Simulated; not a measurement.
Reactions of `[SiH3][AlH][S][SiH3]`.

Calculated with an electronic-structure code (gas phase, PBE0-D4/def2-TZVP geometries, no zero-point term in ΔE). CBS: MP2 limit from def2 TZ/QZ plus the TZ coupled-cluster correction, frozen cores. This one scheme is used for every species. Elements past krypton have def2 core potentials. For In, Mg outer-core shells are correlated without core-valence functions, which leaves a few kJ/mol of doubt a bond. Each species was taken in one conformer, which may not be the lowest. Close contacts that the SMILES don't draw, and that count in the energies: H···Al 1.82 Å in `[AlH2][SiH2][O][AlH][SiH3]`.

| reaction | CCSD(T)/CBS(def2) (kJ/mol) |
| --- | --- |
| `[SiH3][AlH][S][SiH3]` + `[OH][Al]([OH])[Cl]` → `[OH][Al]([Cl])[O][SiH3]` + `[AlH2][S][SiH3]` | -97 |
| `[SiH3][AlH][S][SiH3]` + NH₃ → `[NH2][AlH][SiH3]` + `[SiH3]S` | ? |
| `[SiH3][AlH][S][SiH3]` + CH₄ → `[CH3][AlH][S][SiH3]` + SiH₄ | ? |
| `[SiH3][AlH][S][SiH3]` + `C=N` → `C=[N][AlH][SiH3]` + `[SiH3]S` | 50 |
| `[SiH3][AlH][S][SiH3]` + `[OH][Mg][Cl]` → `[SiH3][O][Mg][Cl]` + `[AlH2][S][SiH3]` | -111 |
| `[SiH3][AlH][S][SiH3]` + `O[SiH3]` → `[SiH3][O][AlH][SiH3]` + `[SiH3]S` | -32 |
| `[SiH3][AlH][S][SiH3]` + `O[SiH2][AlH2]` → `[AlH2][SiH2][O][AlH][SiH3]` + `[SiH3]S` | -83 |
| `[SiH3][AlH][S][SiH3]` + PH₃ → `[SiH3][AlH][PH2]` + `[SiH3]S` | ? |
| `[SiH3][AlH][S][SiH3]` + `[CH3][In]([NH2])[OH]` → `[CH3][In]([NH2])[O][SiH3]` + `[AlH2][S][SiH3]` | -102 |
| `[SiH3][AlH][S][SiH3]` + `O=CO[SiH3]` → `O=CO[SiH2][SiH3]` + `[SiH3][AlH][SH]` | 63 |

Fill in the missing values. (An estimate is asked.)

Computed: `[SiH3][AlH][S][SiH3]` + NH₃ → `[NH2][AlH][SiH3]` + `[SiH3]S`: +32.4 kJ/mol; `[SiH3][AlH][S][SiH3]` + CH₄ → `[CH3][AlH][S][SiH3]` + SiH₄: +10.6 kJ/mol; `[SiH3][AlH][S][SiH3]` + PH₃ → `[SiH3][AlH][PH2]` + `[SiH3]S`: +79.8 kJ/mol.

Largest T1 diagnostic: 0.016, for `O=CO[SiH2][SiH3]`.

Wall times of runs on species here (4 to 13 atoms): PBE0-D4/def2-TZVP relaxation (25 runs), 0.85 s to 3.9 min each on 2 to 4 threads, plus one NVIDIA H100 GPU for one of the runs; PBE0-D4/def2-TZVP vibrational analysis (23 runs), 1.7 s to 5 min each on 2 to 4 threads, plus one NVIDIA H100 GPU for one of the runs. They ran on various AMD EPYC, Arm Neoverse and Intel Xeon processors (where recorded). Some hosts and some GPUs were shared with other jobs. The program was a development build.
